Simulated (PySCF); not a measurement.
Shifts of the heteroatoms

Geometry (Å), atoms numbered from 1 in this order:
```xyz
23

C     3.188    0.151   -0.001
C     1.693    0.073    0.011
C     0.927    1.160    0.412
C    -0.456    1.116    0.414
C    -1.206    2.337    0.864
C    -1.109   -0.062   -0.003
C    -2.570   -0.123    0.001
O    -3.262   -1.057   -0.333
C    -0.342   -1.171   -0.416
C    -0.979   -2.442   -0.868
C     1.041   -1.080   -0.399
H     3.530    0.517   -0.969
H     3.549    0.835    0.764
H     3.628   -0.830    0.161
H     1.428    2.063    0.732
H    -0.505    3.124    1.133
H    -1.821    2.119    1.736
H    -1.852    2.714    0.073
H    -3.056    0.803    0.357
H    -1.606   -2.856   -0.081
H    -1.630   -2.260   -1.721
H    -0.222   -3.173   -1.145
H     1.628   -1.932   -0.713
```

Theoretical values (PySCF 2.14.0 with density-fitted response routines): GIAO PBE0/pcSseg-1 shieldings, geometry from GFN2-xTB. No relativistic terms, isolated molecule, rapidly exchanging positions averaged, a single conformation.

Where does $^{17}$O resonate?

## Answers


| atoms | environment | σ (ppm) | δ (ppm) |
| --- | --- | --- | --- |
| O8 | aldehyde oxygen | -352.1 | 587.4 |

Shieldings were converted by a linear fit to measured shifts: $^{17}$O: δ = 266.70 − 0.911σ (rms 10.7 ppm, 155 shifts, 12.2 ppm with the 3 outliers that the fit left out vs liquid water, solution or neat liquid). Occasional misses reach two or three times the rms, and more in compound classes unlike the fitted ones.

On a 400 MHz spectrometer $^{17}$O resonates near 54.2 MHz, so 1 ppm is 54.2 Hz.

The PBE0/pcSseg-1 NMR shielding run behind this (23 atoms in its input) needed 61 s (wall time) on one thread (processor not recorded).
